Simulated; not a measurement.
Reactions of C$_{2}$H$_{6}$MoS$_{2}$, SMILES `[CH3][Mo]([CH3])(=[S])=[S]`.

Calculated with an electronic-structure code (gas phase, PBE0-D4/def2-TZVP geometries, no zero-point term in ΔE). CCSD(T)/CBS adds triple-zeta CCSD(T) − MP2 to the extrapolated MP2 energy (def2 sets, frozen cores). This one scheme is used for every species. def2 core potentials past Kr. For Mo outer-core shells are correlated without core-valence functions, which leaves a few kJ/mol of doubt a bond. Each species was taken in one conformer, which may not be the lowest.

Order these by ΔE at CCSD(T)/CBS, lowest first. (Best estimate.)
A. `[CH3][Mo]([CH3])(=[S])=[S]` + HCl → `[CH3][Mo](=[S])(=[S])[Cl]` + CH₄
B. `[CH3][Mo]([CH3])(=[S])=[S]` + H–F → `[CH3][Mo]([F])(=[S])=[S]` + CH₄
C. `[CH3][Mo]([CH3])(=[S])=[S]` + NH₃ → `[CH3][Mo]([NH2])(=[S])=[S]` + CH₄
D. `[CH3][Mo]([CH3])(=[S])=[S]` + H₂O → `[CH3][Mo]([OH])(=[S])=[S]` + CH₄

A (-157.6 kJ/mol), B (-133.6 kJ/mol), D (-115.8 kJ/mol), C (-104.1 kJ/mol).

Largest T1 diagnostic: 0.026, for `[CH3][Mo]([CH3])(=[S])=[S]`, so its coupled-cluster energy is less sure.

Wall-clock times of runs on species here: PBE0-D4/def2-TZVP vibrational analysis (10 runs), 0.8 s to 3.4 min each. They ran on 2 to 4 threads of various AMD EPYC and Arm Neoverse processors (where recorded). Some shared hosts; development build.
